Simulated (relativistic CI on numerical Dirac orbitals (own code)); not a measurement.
**What each ingredient does to the levels of Md⁹⁰⁺**

Base calculation: Dirac-Coulomb-Breit CI, separate exchange-only KLI orbitals for each configuration, model QED, unscaled Slater integrals.

Configuration list (outside the closed core [Ne]): 3s, 3p, 3d, 4s, 4p, 4d, 4f, 5s, 5p, 5d, 5f, 5g, 6s, 6p, 6d, 7s, 7p. Levels of other configurations are missing.

The lowest level and the first level of each name with at least 55 % of one term (blank where a level has no safe partner in the second run):

```
     Level  Base (eV)  Shift (eV)
 3s 2S_1/2        0.0         0.0
3p 2P°_1/2      268.1        +0.3
3p 2P°_3/2     2012.5        +0.3
 3d 2D_3/2     2286.8        -0.3
 3d 2D_5/2     2638.1        -0.3
 4s 2S_1/2     7147.1        -0.8
4p 2P°_1/2     7255.8        -0.6
4p 2P°_3/2     7968.7        -0.7
 4d 2D_3/2     8072.4        -0.9
 4d 2D_5/2     8224.2        -0.9
4f 2F°_5/2     8273.6        -1.2
4f 2F°_7/2     8340.7        -1.2
 5s 2S_1/2    10287.3        -1.0
5p 2P°_1/2    10341.1        -0.9
```

At this charge energies of transitions that change n are usually good to better than 1 %, and those within a shell (Δn = 0) to a few per cent.

Problem. One thing was changed in a second run, which moved the levels as shown. Which?
A. one mean potential for all configurations
B. Breit term removed
C. QED terms removed
D. configuration mixing switched off
E. valence Slater integrals scaled by 0.9
F. non-relativistic limit

Solution. A. One mean potential for all configurations. One potential for all configurations removes the relaxation of the orbitals, which moves whole configurations and changes the integrals a little.

Cost: of two timed runs behind this, the shorter needed 0.61 s of wall time and the longer 1.2 s, on one thread (processor not recorded).
